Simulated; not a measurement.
Born–Oppenheimer molecular dynamics of C₃H₇FOSSi (14 atoms, charge 0, multiplicity 1). It starts from a relaxed structure.

Computed with an electronic-structure code, RKS PBE-D4/STO-3G.

```yaml
ensemble: NVT, Nosé–Hoover chain
time_step: 0.5 fs
steps_asked: 100
set_temperature: 700 K
thermostat: time constant 100 fs, chain length 3 (defaults)
seed: 377945
```

Frames 2.5 fs apart, positions in Å, forces in eV/Å.

Velocities at 15.0 fs (Å/ps):

```
F 3.83 -0.01 -2.67
C 7.20 -10.68 4.19
Si -3.70 -2.39 3.27
C 5.98 2.99 -0.94
O -7.75 0.59 -1.88
C 4.59 2.32 0.67
S -3.30 3.23 -4.66
H -11.75 -5.56 4.66
H 8.89 0.37 6.32
H 42.97 10.02 45.32
H -5.26 -12.56 -14.38
H 32.55 -5.91 17.64
H -7.42 21.50 12.38
H -13.00 10.67 18.82
```

```xyz
14
Properties=species:S:1:pos:R:3:forces:R:3 time_fs=15.0 energy_less_start_eV=0.356 T=475
F -0.741 -1.653 1.457 -0.75 0.27 0.12
C -0.093 -1.003 0.380 0.62 -0.12 -0.29
Si 1.809 -1.373 0.620 -0.66 -0.98 0.49
C -0.384 0.595 0.347 0.30 -1.23 0.79
O -1.823 0.869 0.044 0.01 -0.20 0.62
C -1.565 1.728 -1.136 0.25 -0.14 -0.74
S 0.322 1.586 -1.037 -1.20 0.29 -0.28
H -0.511 -1.355 -0.606 0.25 -0.43 0.02
H 2.249 -0.821 1.918 -0.16 -0.23 -0.49
H 2.410 -0.691 -0.449 1.00 0.67 -0.95
H 2.146 -2.834 0.515 -0.36 1.05 0.17
H -0.057 0.898 1.373 -0.29 0.78 0.22
H -2.063 2.724 -1.014 0.52 0.41 0.20
H -2.053 1.305 -2.067 0.48 -0.14 0.12
14
Properties=species:S:1:pos:R:3:forces:R:3 time_fs=17.5 energy_less_start_eV=0.403 T=447
F -0.733 -1.652 1.451 -0.92 -0.06 0.76
C -0.074 -1.029 0.389 -0.07 0.84 -1.22
Si 1.799 -1.380 0.629 0.67 -0.38 -0.13
C -0.368 0.599 0.347 0.12 -1.14 1.79
O -1.842 0.870 0.041 1.22 -0.32 0.87
C -1.553 1.735 -1.135 -0.62 1.41 0.34
S 0.312 1.594 -1.048 -0.96 0.12 -0.17
H -0.530 -1.381 -0.591 0.54 -0.29 0.16
H 2.264 -0.829 1.919 -0.38 -0.41 -0.32
H 2.544 -0.648 -0.363 0.23 0.11 -0.40
H 2.122 -2.832 0.485 -0.28 0.87 0.23
H 0.008 0.903 1.407 -0.89 0.43 -1.08
H -2.058 2.774 -0.980 1.12 -0.85 -0.12
H -2.073 1.325 -2.025 0.22 -0.32 -0.69
14
Properties=species:S:1:pos:R:3:forces:R:3 time_fs=20.0 energy_less_start_eV=0.438 T=425
F -0.727 -1.652 1.447 -0.97 -0.30 1.19
C -0.056 -1.051 0.392 -0.49 1.65 -1.28
Si 1.791 -1.387 0.637 2.01 1.44 -1.41
C -0.352 0.598 0.356 -0.57 -1.13 0.69
O -1.856 0.870 0.041 1.98 -0.31 0.89
C -1.545 1.748 -1.134 -0.71 0.55 0.34
S 0.301 1.603 -1.061 -0.61 -0.18 0.05
H -0.518 -1.424 -0.570 0.53 -0.12 -0.12
H 2.258 -0.861 1.904 -0.34 -0.29 0.42
H 2.689 -0.600 -0.300 -1.01 -0.79 0.45
H 2.083 -2.784 0.468 0.06 -0.46 0.13
H 0.024 0.935 1.386 -0.74 0.30 -0.61
H -1.992 2.783 -0.953 0.59 -0.36 -0.22
H -2.079 1.329 -2.019 0.27 0.01 -0.51
14
Properties=species:S:1:pos:R:3:forces:R:3 time_fs=22.5 energy_less_start_eV=0.564 T=347
F -0.725 -1.653 1.447 -0.85 -0.35 1.15
C -0.039 -1.065 0.389 -0.71 2.13 -0.66
Si 1.787 -1.392 0.643 2.53 2.07 -1.46
C -0.339 0.591 0.368 -1.50 -1.25 -1.62
O -1.863 0.869 0.044 2.24 -0.18 0.66
C -1.540 1.764 -1.130 -0.32 -1.57 -0.28
S 0.289 1.611 -1.073 -0.14 -0.58 0.33
H -0.475 -1.474 -0.557 0.28 0.04 -0.49
H 2.231 -0.910 1.913 -0.27 -0.17 0.92
H 2.778 -0.595 -0.215 -1.38 -0.91 0.36
H 2.046 -2.762 0.458 0.26 -1.31 -0.01
H -0.002 0.987 1.335 -0.08 0.41 0.95
H -1.893 2.776 -0.936 -0.46 1.16 -0.04
H -2.067 1.333 -2.041 0.41 0.51 0.18
14
Properties=species:S:1:pos:R:3:forces:R:3 time_fs=25.0 energy_less_start_eV=0.473 T=406
F -0.725 -1.655 1.450 -0.57 -0.21 0.65
C -0.026 -1.069 0.383 -0.97 1.97 -0.20
Si 1.788 -1.393 0.645 2.23 0.18 0.10
C -0.333 0.578 0.373 -1.56 -0.44 -1.78
O -1.861 0.867 0.049 2.08 -0.03 0.20
C -1.536 1.772 -1.128 -0.30 -0.79 0.24
S 0.276 1.618 -1.084 0.44 -0.98 0.55
H -0.415 -1.521 -0.570 0.08 0.35 -0.29
H 2.187 -0.970 1.972 -0.38 -0.28 0.41
H 2.792 -0.640 -0.112 -0.53 -0.11 -0.51
H 2.023 -2.807 0.449 0.08 -0.21 0.07
H -0.035 1.059 1.329 0.01 -0.23 0.59
H -1.817 2.825 -0.924 -0.65 0.34 -0.17
H -2.034 1.366 -2.056 0.04 0.47 0.15
14
Properties=species:S:1:pos:R:3:forces:R:3 time_fs=27.5 energy_less_start_eV=0.626 T=310
F -0.727 -1.658 1.455 -0.22 0.03 -0.06
C -0.018 -1.062 0.375 -1.08 1.37 0.01
Si 1.794 -1.393 0.648 0.97 -2.08 2.14
C -0.335 0.563 0.369 -1.13 0.89 -0.70
O -1.852 0.865 0.056 1.57 0.09 -0.33
C -1.535 1.778 -1.124 -0.30 1.15 1.17
S 0.265 1.623 -1.095 0.98 -1.29 0.72
H -0.350 -1.548 -0.599 -0.13 0.63 0.20
H 2.120 -1.048 2.054 -0.38 -0.33 -0.52
H 2.777 -0.690 -0.040 0.92 1.00 -1.44
H 2.005 -2.864 0.444 -0.08 1.00 0.13
H -0.069 1.116 1.354 -0.11 -1.23 -0.70
H -1.778 2.891 -0.922 -0.53 -1.27 -0.28
H -2.000 1.425 -2.064 -0.50 0.03 -0.32
14
Properties=species:S:1:pos:R:3:forces:R:3 time_fs=30.0 energy_less_start_eV=0.549 T=361
F -0.730 -1.660 1.461 0.07 0.28 -0.70
C -0.015 -1.050 0.367 -0.82 0.88 0.41
Si 1.802 -1.398 0.656 0.84 -1.80 2.12
C -0.342 0.552 0.361 -0.79 1.13 -0.82
O -1.837 0.863 0.061 0.78 0.21 -0.73
C -1.534 1.788 -1.115 -0.48 0.88 0.57
S 0.255 1.626 -1.104 1.35 -1.40 0.88
H -0.293 -1.538 -0.618 -0.45 0.55 0.25
H 2.032 -1.143 2.108 -0.08 -0.10 -0.84
H 2.807 -0.688 -0.046 0.49 0.66 -0.82
H 1.984 -2.868 0.446 -0.03 0.94 0.01
H -0.108 1.104 1.345 0.17 -1.14 -0.52
H -1.771 2.892 -0.934 -0.60 -0.87 0.10
H -1.992 1.487 -2.087 -0.45 -0.20 0.09
14
Properties=species:S:1:pos:R:3:forces:R:3 time_fs=32.5 energy_less_start_eV=0.494 T=400
F -0.732 -1.662 1.464 0.26 0.51 -1.15
C -0.017 -1.032 0.362 -0.40 0.53 0.86
Si 1.813 -1.406 0.667 1.18 0.31 0.57
C -0.353 0.546 0.349 -0.43 0.36 -1.90
O -1.819 0.862 0.063 -0.18 0.32 -0.94
C -1.537 1.802 -1.103 -0.62 -0.90 -0.62
S 0.247 1.627 -1.112 1.46 -1.31 0.98
H -0.263 -1.498 -0.624 -0.71 0.13 -0.10
H 1.940 -1.245 2.117 0.34 0.24 -0.26
H 2.862 -0.650 -0.098 -0.85 -0.38 0.49
H 1.961 -2.821 0.448 0.16 -0.34 -0.29
H -0.136 1.030 1.312 0.62 -0.05 0.94
H -1.801 2.848 -0.940 -0.76 0.94 0.68
H -2.009 1.537 -2.104 -0.09 -0.37 0.74
14
Properties=species:S:1:pos:R:3:forces:R:3 time_fs=35.0 energy_less_start_eV=0.542 T=372
F -0.734 -1.662 1.463 0.36 0.73 -1.37
C -0.020 -1.012 0.361 -0.13 -0.18 0.57
Si 1.825 -1.413 0.680 0.57 1.43 -0.61
C -0.367 0.542 0.328 0.44 0.37 -0.94
O -1.802 0.862 0.062 -1.03 0.34 -0.95
C -1.542 1.812 -1.094 -0.89 -0.41 -0.38
S 0.242 1.625 -1.118 1.36 -1.03 0.94
H -0.273 -1.448 -0.634 -0.63 -0.20 -0.08
H 1.866 -1.333 2.111 0.63 0.47 0.53
H 2.873 -0.631 -0.125 -1.13 -0.69 1.02
H 1.948 -2.793 0.432 0.27 -1.22 -0.53
H -0.129 0.947 1.326 0.52 0.38 0.70
H -1.873 2.849 -0.908 -0.27 0.57 0.66
H -2.034 1.566 -2.082 -0.06 -0.57 0.45
14
Properties=species:S:1:pos:R:3:forces:R:3 time_fs=37.5 energy_less_start_eV=0.519 T=389
F -0.735 -1.659 1.458 0.35 0.90 -1.36
C -0.024 -0.993 0.362 -0.10 -1.14 -0.32
Si 1.839 -1.419 0.692 -0.85 -0.14 -0.42
C -0.378 0.540 0.302 1.58 0.86 1.62
O -1.788 0.863 0.057 -1.62 0.21 -0.74
C -1.552 1.821 -1.086 -1.22 1.20 0.80
S 0.240 1.621 -1.122 1.11 -0.67 0.72
H -0.319 -1.410 -0.647 -0.22 -0.31 0.39
H 1.829 -1.394 2.133 0.73 0.50 0.38
H 2.821 -0.649 -0.095 -0.20 -0.06 0.54
H 1.949 -2.828 0.388 0.19 -0.16 -0.30
H -0.095 0.886 1.374 -0.11 0.35 -1.04
H -1.960 2.878 -0.840 0.63 -0.98 0.04
H -2.064 1.561 -2.034 -0.27 -0.57 -0.30
14
Properties=species:S:1:pos:R:3:forces:R:3 time_fs=40.0 energy_less_start_eV=0.649 T=310
F -0.734 -1.654 1.449 0.24 0.96 -1.08
C -0.029 -0.979 0.362 -0.07 -1.76 -0.77
Si 1.851 -1.424 0.703 -2.56 -2.30 0.68
C -0.381 0.543 0.284 1.98 0.80 2.35
O -1.781 0.865 0.050 -1.85 -0.07 -0.26
C -1.567 1.835 -1.074 -1.08 0.67 0.75
S 0.240 1.615 -1.125 0.70 -0.28 0.43
H -0.378 -1.389 -0.639 0.18 -0.39 0.45
H 1.835 -1.426 2.174 0.69 0.43 -0.37
H 2.760 -0.668 -0.037 1.27 1.08 -0.52
H 1.962 -2.872 0.325 0.10 1.05 0.11
H -0.064 0.847 1.368 -0.35 0.71 -1.20
H -2.013 2.857 -0.767 0.80 -0.75 -0.37
H -2.108 1.525 -2.001 -0.05 -0.12 -0.21
14
Properties=species:S:1:pos:R:3:forces:R:3 time_fs=42.5 energy_less_start_eV=0.592 T=349
F -0.733 -1.646 1.437 0.02 0.85 -0.56
C -0.034 -0.974 0.358 0.19 -1.77 -0.43
Si 1.857 -1.434 0.716 -2.33 -1.77 0.26
C -0.375 0.549 0.277 1.34 0.30 0.90
O -1.780 0.867 0.042 -1.68 -0.50 0.41
C -1.589 1.852 -1.060 -0.15 -1.62 -0.42
S 0.241 1.609 -1.127 0.19 0.07 0.13
H -0.429 -1.392 -0.607 0.36 -0.45 -0.10
H 1.881 -1.433 2.196 0.50 0.29 -0.63
H 2.766 -0.629 -0.003 0.97 0.82 -0.31
H 1.982 -2.859 0.268 0.11 0.98 0.28
H -0.051 0.851 1.300 0.03 1.18 0.37
H -2.023 2.801 -0.714 0.08 1.09 -0.18
H -2.155 1.482 -1.977 0.37 0.53 0.28
```

Of the whole run (50 fs, mean temperature of the second half 371 K): The conserved energy stayed within 0.29 meV per atom of its start (net change 0.17 meV per atom), so the integration is sound. The mean temperature of the second half is 47 % below the set value. A run of 0.05 ps of so small a system gives no equilibrium averages. Limits of this set-up: minimal basis.

Time of the run: 5 min on 1 thread of Arm Neoverse V1, on a shared host, peak memory 0.078 GiB.
